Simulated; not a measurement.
Reactions of B$_{2}$ClH$_{4}$NO (`BOB(N)Cl`).

Gas-phase electronic energies from the program, PBE0-D4/def2-TZVP geometries. CCSD(T)/CBS adds triple-zeta CCSD(T) − MP2 to the extrapolated MP2 energy (def2 sets, frozen cores). This one scheme is used for every species. Functionals use def2-TZVPP. For Br, Ga outer-core shells are correlated without core-valence functions, which leaves a few kJ/mol of doubt a bond. Scalar relativity is left out up to krypton. One conformer a species, not always the lowest.

| reaction | HF/CBS(def2) (kcal/mol) | r2SCAN-D4 (kcal/mol) | ωB97M-V (kcal/mol) | CCSD(T)/CBS(def2) (kcal/mol) |
| --- | --- | --- | --- | --- |
| `BOB(N)Cl` + `C[SiH](O)Br` → `BO[SiH](C)Br` + `NB(O)Cl` | -4.0 | -4.0 | -4.0 | -3.9 |
| `BOB(N)Cl` + `N=C=N` → `BN=C=N` + `NB(O)Cl` | 2.0 | -0.6 | 1.1 | 1.3 |
| `BOB(N)Cl` + `CCCl` → `NB(Cl)Cl` + `BOCC` | 11.2 | 7.3 | 7.8 | 8.5 |
| `BOB(N)Cl` + `CC(N)F` → `BNC(C)F` + `NB(O)Cl` | -1.9 | -5.0 | -4.8 | -4.7 |
| `BOB(N)Cl` + `N[SiH2]CF` → `NB(Cl)CF` + `BO[SiH2]N` | -4.9 | -4.2 | -4.5 | -4.9 |
| `BOB(N)Cl` + H₂S → `NB(S)Cl` + `BO` | 14.5 | 8.6 | 9.6 | 9.2 |
| `BOB(N)Cl` + `[F][GaH][SiH3]` → `[BH2][GaH][F]` + `NB(Cl)O[SiH3]` | 13.9 | 19.0 | 17.9 | 16.9 |
| `BOB(N)Cl` + `O[SiH3]` → `NB(Cl)O[SiH3]` + `BO` | -4.4 | -4.8 | -4.8 | -4.7 |
| `BOB(N)Cl` + H₂ → `NBCl` + `BO` | 15.7 | 17.6 | 16.6 | 16.7 |
| `BOB(N)Cl` + `FCO[SiH3]` → `NB(Cl)O[SiH3]` + `BOCF` | -3.7 | -3.5 | -3.4 | -3.7 |

Largest T1 diagnostic: 0.017, for `N=C=N`.

Wall-clock times of runs on species here (2 to 12 atoms): PBE0-D4/def2-TZVPP single point (25 runs), 0.05 to 4.1 s each; PBE0-D4/def2-TZVP vibrational analysis (24 runs), 0.15 s to 2.9 min each. They ran on 2 to 4 threads of various AMD EPYC, Arm Neoverse and Intel Xeon processors (where recorded). Some hosts were shared, so the times are rough. The program was a development build.
